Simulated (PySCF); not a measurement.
A PySCF script (with the pyscf-properties extension) for the NMR shieldings of `C[C@@H]1C[C@@H]([AsH2])C[AsH]1`, C5H12As2, on a GFN2-xTB geometry:

```python
import basis_set_exchange as bse
import numpy as np
from pyscf import gto, dft
from pyscf.prop import nmr

atoms = """
C    -2.333933   -0.609856    0.198739
C    -1.123077   -0.630372   -0.726222
C     0.164251   -1.023774    0.007715
C     0.842132    0.232747    0.543590
As    2.558155   -0.230435    1.449804
C     0.985149    1.188126   -0.624516
As   -0.773197    1.170115   -1.550890
H    -3.214955   -0.253049   -0.337117
H    -2.160276    0.052915    1.046469
H    -2.547720   -1.608010    0.582598
H    -1.320581   -1.351324   -1.529752
H     0.851265   -1.514427   -0.693510
H    -0.046523   -1.732966    0.817083
H     0.192327    0.684082    1.307008
H     3.076485    1.181440    1.420628
H     3.283994   -0.500580    0.157862
H     1.745970    0.823281   -1.325061
H     1.270862    2.197023   -0.314184
H    -1.460133    1.934313   -0.437707
"""
names = dict.fromkeys(["C", "As", "H"], "pcSseg-1")
basis = {el: gto.basis.parse(bse.get_basis(n, elements=[el], fmt="nwchem")) for el, n in names.items()}
mol = gto.M(atom=atoms, basis=basis, charge=0, verbose=0)
mf = dft.RKS(mol, xc="PBE0")
mf.grids.level = 2
mf.grids.alignment = dft.numint.BLKSIZE   # the property module wants whole blocks of grid points
mf.conv_tol = 1e-9
mf.kernel()

calc = nmr.RKS(mf)   # GIAO
C = mf.mo_coeff
Co = C[:, mf.mo_occ > 0]
resp = mf.gen_response(singlet=True, hermi=2)
def vind(x):   # induced exchange potential for any number of trial vectors
    d = np.einsum("pi,xij,qj->xpq", C, 2 * x.reshape(-1, C.shape[1], Co.shape[1]), Co, optimize=True)
    return np.einsum("xpq,pi,qj->xij", resp(d - d.transpose(0, 2, 1)), C, Co, optimize=True).ravel()
mo1, _ = nmr.rhf.solve_mo1(calc, with_cphf=vind)
sigma = calc.kernel(mo1)
for i, s in enumerate(sigma):   # ppm
    w = np.linalg.eigvalsh((s + s.T) / 2)
    print("%2d %-2s iso %8.1f  s11 %8.1f  s22 %8.1f  s33 %8.1f" % (i, mol.atom_pure_symbol(i), w.mean(), *w))
```

**Question.** Give the expected output.

**Answer.** 
```
 0 C  iso    160.0  s11    138.5  s22    155.6  s33    186.0
 1 C  iso    148.9  s11    117.1  s22    162.4  s33    167.3
 2 C  iso    138.5  s11    108.4  s22    145.8  s33    161.3
 3 C  iso    146.8  s11    121.0  s22    146.3  s33    173.2
 4 As iso   1604.0  s11   1370.6  s22   1508.2  s33   1933.0
 5 C  iso    142.1  s11    104.7  s22    143.2  s33    178.5
 6 As iso   1391.0  s11   1182.6  s22   1397.3  s33   1593.1
 7 H  iso     30.3  s11     24.7  s22     28.4  s33     37.8
 8 H  iso     30.6  s11     26.3  s22     30.0  s33     35.5
 9 H  iso     30.3  s11     25.2  s22     26.8  s33     38.9
10 H  iso     29.2  s11     25.4  s22     25.9  s33     36.2
11 H  iso     30.2  s11     24.1  s22     30.8  s33     35.7
12 H  iso     29.7  s11     23.8  s22     30.1  s33     35.2
13 H  iso     29.7  s11     24.7  s22     31.0  s33     33.5
14 H  iso     28.3  s11     20.9  s22     25.3  s33     38.6
15 H  iso     29.0  s11     22.1  s22     26.3  s33     38.5
16 H  iso     30.1  s11     23.2  s22     31.0  s33     36.1
17 H  iso     29.2  s11     23.2  s22     28.9  s33     35.4
18 H  iso     28.6  s11     23.4  s22     24.7  s33     37.7
```

These numbers come from an equivalent density-fitted implementation of the same equations, which agrees with the script to about 0.01 ppm for H and up to a few tenths of a ppm for heavy atoms, so last digits may differ.

Relativistic effects, spin–orbit coupling among them, are left out; they matter for As and for the light atoms bonded to it.

Size and cost of the density-fitted run: 227 basis functions, 100 s wall time on 1 thread of an Arm Neoverse N1, shared host; peak memory 1 GiB.
